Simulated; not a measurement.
Values are calculated unless marked as measured or tabulated.
Species: Mc. Configuration: [Rn] 5f14 6d8 7s2 7p3 6f2 (a chosen configuration; the ground configuration is not known).

Level of theory: scalar-relativistic Kohn-Sham, PBEsol, spin-polarised, spherical densities, finite nucleus; open shells are filled with parallel spins first (spin-orbit coupling, left out, can overturn this in heavy ions); Fermi nuclear charge, rms radius 6.1 fm (estimated from 0.836 A^(1/3) + 0.57 fm) (a radial shooting solver on a logarithmic mesh with Libxc functionals).

Energy parts (eV):
| part | energy |
|---|---|
| total | -1371815.33 |
| kinetic | 1861287.55 |
| electron-nucleus | -3694913.77 |
| Hartree | 481045.59 |
| exchange-correlation | -19234.69 |

Orbitals (lengths in bohr, moments of r in powers of bohr; <r^-3> diverges for s and p1/2):
| orbital | occ. | eigenvalue (eV) | <1/r> | <r^-3> | <r> |
|---|---|---|---|---|---|
| 1s up | 1 | -206807.0 | 201.2 | - | 0.009303 |
| 1s down | 1 | -206806.9 | 201.2 | - | 0.009303 |
| 2s up | 1 | -42699.56 | 47.46 | - | 0.03911 |
| 2s down | 1 | -42699.43 | 47.46 | - | 0.03911 |
| 2p up | 3 | -31434.32 | 32.56 | 132400 | 0.04013 |
| 2p down | 3 | -31434.18 | 32.56 | 132400 | 0.04013 |
| 3s up | 1 | -11538.53 | 16.76 | - | 0.1025 |
| 3s down | 1 | -11538.45 | 16.76 | - | 0.1025 |
| 3p up | 3 | -8545.403 | 12.76 | 35250 | 0.1132 |
| 3p down | 3 | -8545.323 | 12.76 | 35250 | 0.1132 |
| 3d up | 5 | -6830.091 | 11.41 | 2963 | 0.1048 |
| 3d down | 5 | -6829.983 | 11.41 | 2963 | 0.1048 |
| 4s up | 1 | -3358.525 | 7.303 | - | 0.2186 |
| 4s down | 1 | -3358.394 | 7.303 | - | 0.2186 |
| 4p up | 3 | -2391.362 | 5.821 | 10360 | 0.2479 |
| 4p down | 3 | -2391.241 | 5.821 | 10360 | 0.2479 |
| 4d up | 5 | -1739.799 | 5.188 | 824.0 | 0.2563 |
| 4d down | 5 | -1739.662 | 5.188 | 824.0 | 0.2563 |
| 4f up | 7 | -1148.653 | 4.818 | 193.4 | 0.2425 |
| 4f down | 7 | -1148.520 | 4.818 | 193.4 | 0.2425 |
| 5s up | 1 | -912.4963 | 3.472 | - | 0.4291 |
| 5s down | 1 | -912.2218 | 3.472 | - | 0.4291 |
| 5p up | 3 | -587.9140 | 2.798 | 3027 | 0.5004 |
| 5p down | 3 | -587.6630 | 2.798 | 3027 | 0.5004 |
| 5d up | 5 | -347.9508 | 2.394 | 214.8 | 0.5623 |
| 5d down | 5 | -347.6825 | 2.395 | 214.8 | 0.5621 |
| 5f up | 7 | -130.2089 | 1.974 | 38.24 | 0.6552 |
| 5f down | 7 | -129.8014 | 1.977 | 38.34 | 0.6541 |
| 6s up | 1 | -194.8016 | 1.607 | - | 0.8602 |
| 6s down | 1 | -193.9741 | 1.611 | - | 0.8587 |
| 6p up | 3 | -103.6491 | 1.239 | 662.2 | 1.069 |
| 6p down | 3 | -102.3210 | 1.243 | 668.1 | 1.066 |
| 6d up | 5 | -37.8600 | 0.9143 | 32.46 | 1.413 |
| 6d down | 3 | -36.0044 | 0.9221 | 33.12 | 1.402 |
| 6f up | 2 | -0.5174 | 0.1662 | 0.1506 | 8.621 |
| 7s up | 1 | -31.9049 | 0.6683 | - | 1.931 |
| 7s down | 1 | -29.4733 | 0.6749 | - | 1.917 |
| 7p up | 3 | -13.9805 | 0.4723 | 90.01 | 2.657 |
| 7p down | 0 | -11.3126 | 0.4683 | 88.82 | 2.688 |
| 7d up | 0 | -2.9823 | 0.2658 | 2.312 | 4.769 |

The highest occupied level is 6f up at -0.517 eV. The configuration is held as typed, so some empty levels lie below it. The spin density at the nucleus is -229.8 e/bohr^3 (1s -9.0, 2s -9.1, 3s 6.9, 4s 7.4, 5s -0.1, 6s -121.6, 7s -104.4). Summed over all electrons, <r^2> = 261.0 bohr^2, which gives a Langevin (diamagnetic) susceptibility term of -207 x 10^-6 cm^3/mol. Spin moment in Bohr magnetons: 7. The electron density at the nucleus is 5.376e+07 e/bohr^3 (large components only). The density falls to 0.001 e/bohr^3 at r = 4.68 bohr.

The run behind this took 0.89 s of wall time on one thread (processor not recorded).
